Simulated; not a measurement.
Reactions of C$_{3}$H$_{7}$FS (`FCCCS`).

Gas-phase electronic energies from the program, PBE0-D4/def2-TZVP geometries. CCSD(T)/CBS adds triple-zeta CCSD(T) − MP2 to the extrapolated MP2 energy (def2 sets, frozen cores). This one scheme is used for every species, atoms too. Open shells (•) are unrestricted, without spin–orbit coupling. Spin–orbit coupling would lower the free atoms: a little for C, F, S. Each species was taken in one conformer, which may not be the lowest.

(1) Order these by ΔE at CCSD(T)/CBS, lowest first. (Estimate.)
A. `FCCCS` + HCl → `FCCCCl` + H₂S
B. `FCCCS` + H₂ → `CCS` + fluoromethane
C. `FCCCS` → 3 C• + F• + 7 H• + S•
D. `FCCCS` + `C=C(O)O` → `C=C(O)OCF` + `CCS`
E. `FCCCS` + `OCF` → `FCCCOCF` + H₂S
F. `FCCCS` + H–F → `FCCF` + CH₃SH
G. `FCCCS` + `F[SiH2][AlH2]` → `FC[SiH](F)[AlH2]` + `CCS`
H. `FCCCS` + NH₃ → `NCCS` + fluoromethane

Largest T1 diagnostic: 0.012, for `C=C(O)OCF`.

Answers

(1) B (-42.9 kJ/mol), G (-3.2 kJ/mol), A (+8.2 kJ/mol), E (+23.1 kJ/mol), D (+32.0 kJ/mol), H (+48.5 kJ/mol), F (+59.3 kJ/mol), C (+4488.7 kJ/mol).

Wall-clock times of runs on species here: PBE0-D4/def2-TZVP vibrational analysis (15 runs), 0.15 s to 2.9 min each. They ran on 2 to 4 threads of various AMD EPYC, Arm Neoverse and Intel Xeon processors (where recorded). Some shared hosts; development build.
